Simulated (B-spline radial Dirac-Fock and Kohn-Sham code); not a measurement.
Calculated with an atomic code on a B-spline grid, using relaxed Dirac-Fock hole states (ΔSCF) with Breit and QED corrections and a finite nucleus. Free atoms and ions in their tabulated ground configurations, energies from the vacuum level.

Q: Order these levels by binding energy, lowest first.
A. Md⁺ 3d3/2
B. Bk²⁺ 3p1/2
C. Md²⁺ 3p1/2
D. Ba⁶⁺ 2p3/2
E. Sm⁶⁺ 2p1/2
F. Xe 2p1/2

A: A (4902.8 eV), F (5107.6 eV), D (5331.7 eV), B (6166.4 eV), C (7028.6 eV), E (7409.7 eV).

Q: Order these levels by binding energy, lowest first.
A. Fl 7s
B. Sg⁺ 7s
C. Sb⁺ 5p
D. Gd⁺ 6s
E. Rf 5f7/2
F. Fr 6p3/2

A: D (11.09 eV), F (14.32 eV), C (15.40 eV), B (15.84 eV), A (18.47 eV), E (20.08 eV).

Q: Order these levels by binding energy, lowest first.
A. Te⁺ 3d3/2
B. Sg⁴⁺ 5p3/2
C. Sg⁵⁺ 5p3/2
D. Mn²⁺ 2p1/2
E. Os⁷⁺ 4p3/2
F. Cf⁺ 5p1/2

A: F (353.8 eV), B (411.4 eV), C (425.8 eV), E (589.6 eV), A (601.9 eV), D (683.7 eV).
